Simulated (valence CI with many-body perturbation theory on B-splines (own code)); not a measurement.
# Sensitivity of CI+MBPT for Sg41+

Computed by valence CI with perturbative core correlation (CI+MBPT): five valence electrons over a frozen Dirac-Fock core [Kr] 4d10 4f14, a basis of 6 s, 6 p, 5 d, 3 f, 1 g functions for each j, with the one-electron correlation potential Σ1, the two-electron term Σ2, the three-electron term Σ3, Breit, model QED; selected CI, second order for the rest, scaled by the run's own slope (own B-spline code, finite nucleus).

No measured spectrum was set against this ion. As an estimate, large intervals hold to a few tenths of a per cent, small ones and those within an open d or f shell to about a per cent. The list stops below the first excitations out of the core. The start configuration was taken from a lighter ion of the sequence.

The reference run has the lowest level (5s^2 5p1/2^2 5p3/2) J=3/2 and an ionisation energy of 1581.74 eV. Its largest variational space holds 10000 state functions.

Levels are named by their leading jj configuration (3d3/2^4 stands for four electrons in 3d with j = 3/2), which in mixed levels can hold well under half, so a name can repeat and another be missing.

Changed runs:
A. three-electron term on → off
B. Breit term on → off; QED terms on → off
C. lowest core n in screening and Σ2 2 → 4; cutoff of virtual states (hartree) 22472 → 7080
D. factor on the speed of light 1 → 1.1 (bad on purpose)

Excitation energies of the reference run in cm⁻¹, and shifts in cm⁻¹:

```tsv
Level	Reference	A	B	C	D
(5s^2 5p1/2^2 5d3/2) J=3/2	1207340	-105	+4974	+8.2	-15000
(5s^2 5p1/2 5p3/2^2) J=3/2	1437080	-449	+15651	+94	-374025
(5s^2 5p1/2 5p3/2^2) J=5/2	1470220	-260	+15793	+123	-373015
(5s^2 5p1/2^2 5d5/2) J=5/2	1508380	-223	+8142	+186	-64272
(5s^2 5p1/2 5p3/2^2) J=1/2	1515050	-103	+15546	+165	-373685
(5s 5p1/2^2 5p3/2^2) J=5/2	2233120	-581	+17639	+125	-408560
(5s 5p1/2^2 5p3/2^2) J=1/2	2329820	-250	+17465	+282	-410242
(5s 5p1/2^2 5p3/2^2) J=3/2	2337200	-260	+17626	+405	-407844
Ionisation energy (eV)	1581.74	+0.23	+1.63	+0.038	-4.82
```

Run times: 5 timed runs behind this took 32 to 58 s of wall time each (median 53 s), on one thread of Intel Xeon 6975P-C (Granite Rapids). The hosts were shared with other jobs.
